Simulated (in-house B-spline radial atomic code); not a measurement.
**Ionising Ra²⁷⁺ with different functionals**

Computed with an all-electron radial atomic-structure program (B-spline basis): scalar-relativistic (spin-free X2C) Hamiltonian, Fermi nucleus of rms radius 5.7211 fm, spin-polarised at highest spin, spherical fractional occupations for the functionals, the average over the highest-spin determinants for Hartree-Fock. The ionisation energy is the difference of two self-consistent energies, [Kr] 4d10 4f14 5s1 → [Kr] 4d10 4f14, without Breit or QED terms; ε is the level of the shell that loses the electron (its least bound occupied spin orbital). There is no spin-orbit coupling in this Hamiltonian.

```
      method                    rung  ΔSCF (eV)  -ε(5s) (eV)
Hartree-Fock            Hartree-Fock          ?            ?
        BP86                     GGA     882.43       866.35
       B3LYP           global hybrid     882.15       869.09
        PBE0           global hybrid     881.18       869.00
     r2SCAN0           global hybrid          ?            ?
     LC-wPBE  range-separated hybrid     882.88       872.28
```

(1) What does r2SCAN0 give?

(2) What does Hartree-Fock give?

(3) Among the functionals, which spreads more, the ΔSCF values or the orbital energies?

(4) How do they compare with the NIST value?

Results:

(1) ΔSCF 879.84 eV, and -ε(5s) = 868.63 eV.

(2) ΔSCF 874.85 eV, and -ε(5s) = 875.29 eV.

(3) The orbital energies: ΔSCF values span about 3.03 eV and the orbital energies 5.93 eV.

(4) NIST lists 900 eV ± 40 (tabulated theory, ground level to ground level). Errors run from -25.15 to -17.12 eV; all lie within about twice that uncertainty, so the table can't rank the methods. Hartree-Fock also lacks correlation.

Run times: 6 timed runs behind this took 0.29 to 1.2 s of wall time each (median 0.41 s), on one thread (processor not recorded).
